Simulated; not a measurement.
Results of a calculation; reference values are marked as such.
All-electron atom: Lv I in [Rn] 5f14 6d10 7s1 7p4 7d1 (a chosen configuration; the ground configuration is not known). Code: a radial shooting solver on a logarithmic mesh with Libxc functionals. Model: Dirac Kohn-Sham, B86b exchange with PBE correlation, spin-unpolarised, spherical densities, point nucleus; open shells fill j = l - 1/2 first.

Spin-orbit splittings of the eigenvalues, e(l+1/2) - e(l-1/2), with zeta = 2 splitting/(2l+1) and mean radii in bohr:

shell,occ.,splitting (eV),zeta (eV),<r> j=l-1/2,<r> j=l+1/2
2p,6,13450,8968,0.02852,0.04282
3p,6,3279,2186,0.09169,0.1172
3d,10,525.9,210.4,0.09967,0.1064
4p,6,945.6,630.4,0.2092,0.2553
4d,10,144.3,57.73,0.2463,0.2580
4f,14,42.95,12.27,0.2369,0.2424
5p,6,277.7,185.1,0.4264,0.5148
5d,10,37.72,15.09,0.5399,0.5648
5f,14,8.511,2.432,0.6349,0.6498
6p,6,63.48,42.32,0.8888,1.108
6d,10,5.621,2.249,1.354,1.444
7p,4,7.433,4.955,2.257,3.080
7d,1,0.07886,0.03154,7.837,8.496

Time and hardware: the calculation behind this took 0.29 s (wall time) on one thread (processor not recorded).
